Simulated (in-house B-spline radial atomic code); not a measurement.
Orbital energies and mean radii along the 51-electron series, configuration 1s2 2s2 2p6 3s2 3p6 3d10 4s2 4p6 4d10 4f5/2(5). The effective charge is n√(-2ε), a non-relativistic measure. Computed with a B-spline radial code for spherical atoms: Dirac-Hartree-Fock, jj configuration that fills j = l - 1/2 first, finite nuclei.

```csv
ion,Z,energy of 4s1/2 (Eh),mean radius of 4s1/2 (bohr),energy of 4p1/2 (Eh),mean radius of 4p1/2 (bohr),energy of 4p3/2 (Eh),mean radius of 4p3/2 (bohr),energy of 4d5/2 (Eh),mean radius of 4d5/2 (bohr),effective charge of 4s1/2
Rn35+,86,-85.21,0.34266,-80.074,0.34033,-73.153,0.36821,-63.049,0.36989,52.218
Fr36+,87,?,?,?,?,?,?,?,?,?
Ra37+,88,-92.906,0.33034,-87.52,0.32761,-79.664,0.3559,-69.011,0.3568,54.525
Ac38+,89,-96.9,0.32443,-91.385,0.32153,-83.023,0.35004,-72.089,0.3506,55.685
Th39+,90,?,?,?,?,?,?,?,?,?
Pa40+,91,-105.18,0.31309,-99.409,0.30987,-89.948,0.33883,-78.435,0.33882,58.015
U41+,92,-109.47,0.30765,-103.57,0.30427,-93.515,0.33348,-81.704,0.33322,59.187
```

Problem. Fill in the row of Fr36+.

Solution. energy of 4s1/2 (Eh): -89.011; mean radius of 4s1/2 (bohr): 0.33641; energy of 4p1/2 (Eh): -83.75; mean radius of 4p1/2 (bohr): 0.33387; energy of 4p3/2 (Eh): -76.374; mean radius of 4p3/2 (bohr): 0.36196; energy of 4d5/2 (Eh): -65.998; mean radius of 4d5/2 (bohr): 0.36323; effective charge of 4s1/2: 53.37.

Problem. Fill in the row of Th39+.

Solution. energy of 4s1/2 (Eh): -100.99; mean radius of 4s1/2 (bohr): 0.31869; energy of 4p1/2 (Eh): -95.348; mean radius of 4p1/2 (bohr): 0.31561; energy of 4p3/2 (Eh): -86.451; mean radius of 4p3/2 (bohr): 0.34435; energy of 4d5/2 (Eh): -75.23; mean radius of 4d5/2 (bohr): 0.34461; effective charge of 4s1/2: 56.848.

Problem. How does the screening of 4s1/2 change?

Solution. Z less the effective charge goes from 33.78 at Z = 86 to 32.81 at Z = 92; as the effective charge is taken from the energy by the non-relativistic formula, relativistic binding enters this too.

Timing: 7 timed runs behind this took 0.45 to 0.73 s of wall time each (median 0.58 s), on one thread (processor not recorded).
